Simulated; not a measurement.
Fm84+, configuration [Ne] 3s2 3p4.

All-electron calculation, scalar-relativistic Kohn-Sham, AM05, spin-polarised, spherical densities, finite nucleus; open shells are filled with parallel spins first (spin-orbit coupling, left out, can overturn this in heavy ions); Fermi nuclear charge, rms radius 5.89 fm (estimated from 0.836 A^(1/3) + 0.57 fm). Program: a radial shooting solver on a logarithmic mesh with Libxc functionals.

Energy parts (hartree):
| part | energy |
|---|---|
| total | -25012.1296 |
| kinetic | 32358.9066 |
| electron-nucleus | -59037.0724 |
| Hartree | 1902.6644 |
| exchange-correlation | -236.6282 |

Orbitals (lengths in bohr, moments of r in powers of bohr; <r^-3> diverges for s and p1/2):
1s up: occ. 1; eigenvalue (hartree) -5536.409; <1/r> 143.7; <r^4> 1.239e-07; <r^2> 0.0002050
1s down: occ. 1; eigenvalue (hartree) -5535.972; <1/r> 143.7; <r^4> 1.239e-07; <r^2> 0.0002050
2s up: occ. 1; eigenvalue (hartree) -1302.666; <1/r> 34.22; <r^4> 0.00001561; <r^2> 0.002978
2s down: occ. 1; eigenvalue (hartree) -1302.339; <1/r> 34.22; <r^4> 0.00001559; <r^2> 0.002977
2p up: occ. 3; eigenvalue (hartree) -1105.158; <r^-3> 69670; <1/r> 27.15; <r^4> 0.00001528; <r^2> 0.002774
2p down: occ. 3; eigenvalue (hartree) -1104.722; <r^-3> 69660; <1/r> 27.15; <r^4> 0.00001527; <r^2> 0.002773
3s up: occ. 1; eigenvalue (hartree) -517.6400; <1/r> 13.32; <r^4> 0.0004430; <r^2> 0.01730
3s down: occ. 1; eigenvalue (hartree) -516.5363; <1/r> 13.32; <r^4> 0.0004438; <r^2> 0.01731
3p up: occ. 3; eigenvalue (hartree) -461.3025; <r^-3> 20400; <1/r> 11.35; <r^4> 0.0005205; <r^2> 0.01849
3p down: occ. 1; eigenvalue (hartree) -460.2068; <r^-3> 20390; <1/r> 11.35; <r^4> 0.0005219; <r^2> 0.01851

The highest occupied level is 3p down at -12522.9 eV. Summed over all electrons, <r^2> = 0.1316 bohr^2, which gives a Langevin (diamagnetic) susceptibility term of -0.104 x 10^-6 cm^3/mol. The electron density at the nucleus is 1.357e+07 e/bohr^3 (large components only). The spin density at the nucleus is -482.5 e/bohr^3 (1s -704.9, 2s 76.8, 3s 145.6). The density falls to 0.001 e/bohr^3 at r = 0.41 bohr. For comparison, the ionisation energy in NIST's Atomic Spectra Database is 12220 eV (theoretical). In exact Kohn-Sham theory the highest level is minus the ionisation energy, but local and semilocal functionals leave it too shallow, through self-interaction and a potential that decays too fast; potentials with the right tail come closer. Spin moment in Bohr magnetons: 2.

Timing: the run behind this took 0.13 s of wall time on one thread (processor not recorded).
